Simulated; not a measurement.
All-electron atom: Si12+ in 1s1 2s1 (not the ground configuration).

Calculated with a radial shooting solver on a logarithmic mesh with Libxc functionals: scalar-relativistic Kohn-Sham, PBEsol, spin-polarised, spherical densities, finite nucleus; open shells are filled with parallel spins first; Fermi nuclear charge, rms radius 3.1224 fm.

Energy parts (eV):
| part | energy |
|---|---|
| total | -3264.594 |
| kinetic | 3280.354 |
| electron-nucleus | -6621.625 |
| Hartree | 223.745 |
| exchange-correlation | -147.068 |

Orbitals (lengths in bohr, moments of r in powers of bohr):
1s up: occ. 1; eigenvalue (eV) -2506.365; <r^2> 0.01542
2s up: occ. 1; eigenvalue (eV) -577.3975; <r^2> 0.2304

The highest occupied level is 2s up at -577.40 eV. Summed over all electrons, <r^2> = 0.2458 bohr^2, which gives a Langevin (diamagnetic) susceptibility term of -0.195 x 10^-6 cm^3/mol. The electron density at the nucleus is 1049 e/bohr^3 (large components only). The density falls to 0.001 e/bohr^3 at r = 1.14 bohr.

Time and hardware: the calculation behind this took 0.09 s (wall time) on one thread (processor not recorded).
